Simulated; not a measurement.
Results of a calculation; reference values are marked as such.
Task: The table gives one normalised radial function P(r) = r R(r) of Po+ in [Xe] 4f14 5d10 6s1.75 6p3 7p0.25 (r in bohr). Code: a radial shooting solver on a logarithmic mesh with Libxc functionals. Model: scalar-relativistic Kohn-Sham, r2SCAN, spin-polarised, spherical densities, finite nucleus; open shells are filled with parallel spins first (spin-orbit coupling, left out, can overturn this in heavy ions); meta-GGA in the generalised Kohn-Sham scheme; Fermi nuclear charge, rms radius 5.5628 fm.

| r | P |
|---|---|
| 0.0009876 | 0.0011 |
| 0.001382 | 0.0019 |
| 0.001934 | 0.0032 |
| 0.002684 | 0.0054 |
| 0.003756 | 0.0093 |
| 0.005257 | 0.0157 |
| 0.007356 | 0.0260 |
| 0.01029 | 0.0415 |
| 0.0144 | 0.0631 |
| 0.02016 | 0.0884 |
| 0.0282 | 0.1087 |
| 0.03915 | 0.1059 |
| 0.05479 | 0.0564 |
| 0.07667 | -0.0446 |
| 0.1073 | -0.1428 |
| 0.1501 | -0.1237 |
| 0.2101 | 0.0590 |
| 0.294 | 0.2206 |
| 0.4114 | 0.0919 |
| 0.5711 | -0.2324 |
| 0.7991 | -0.3326 |
| 1.118 | 0.0161 |
| 1.565 | 0.5073 |
| 2.19 | 0.7253 |
| 3.064 | 0.5646 |
| 4.288 | 0.2541 |
| 6 | 0.0622 |
| 8.329 | 0.0078 |
| 11.65 | 0.0003 |
| 16.31 | 0.0000 |
| 22.82 | 0.0000 |

Which n and l does it have? It may be an empty orbital.

Result: n = 6, l = 1: the number of nodes gives n - l - 1 = 4, the rise at small r (about r^(l+1), flatter next to the nucleus through relativity) gives l, and the extent must fit the shell. The curve is that of 6p up; the table hardly tells the two spins apart. 6p up: eigenvalue -15.499 eV, 4 radial nodes at r = 0.0671, 0.192, 0.453, 1.11 bohr, <r> = 2.54 bohr, 90 % of the charge inside 3.70 bohr.

Timing: the calculation behind this took 0.42 s of wall time on one thread of Intel Xeon Platinum 8259CL. The host was shared with other jobs.
